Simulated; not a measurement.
Results of a calculation; reference values are marked as such.
Species: Bk IX. Configuration: [Hg] 5f6 6p3. Level of theory: scalar-relativistic Kohn-Sham, PBE, spin-polarised, spherical densities, point nucleus; open shells are filled with parallel spins first (spin-orbit coupling, left out, can overturn this in heavy ions) (a radial shooting solver on a logarithmic mesh with Libxc functionals).

Normalised radial functions P(r) = r R(r), r in bohr:

```
   r/bohr * 6s down, o 6p down, + 5f up (the largest magnitude, 1.07, reaches the edge; | marks zero, & curves that meet)
 0.002521                             &  *
 0.003883                             +o  *
 0.005981                             +o  *
 0.009213                             + &
  0.01419                             &   o
  0.02186                         *   +    o
  0.03367                       *     +    o
  0.05228                           * |&
  0.08053                        o    |   + *
    0.124                        o    |     *  +
   0.1911                     *       |     o       +
   0.2943                        *    |      o  +
   0.4533                  o   +      |              *
   0.6983    +                o       *
    1.076  * +                        |                   o
    1.657           *     +           |                     o
    2.552                          *+ |      o
    3.931                             &
```

6s down: eigenvalue -155.47 eV, 5 radial nodes at r = 0.0139, 0.0580, 0.149, 0.326, 0.696 bohr, <r> = 1.24 bohr, 90 % of the charge inside 1.74 bohr. 6p down (empty): eigenvalue -118.45 eV, 4 radial nodes at r = 0.0554, 0.157, 0.358, 0.791 bohr, <r> = 1.46 bohr, 90 % of the charge inside 2.06 bohr. 5f up: eigenvalue -114.80 eV, 1 radial node at r = 0.391 bohr, <r> = 1.02 bohr, 90 % of the charge inside 1.55 bohr.

Run time: the run behind this took 0.45 s of wall time on one thread (processor not recorded).
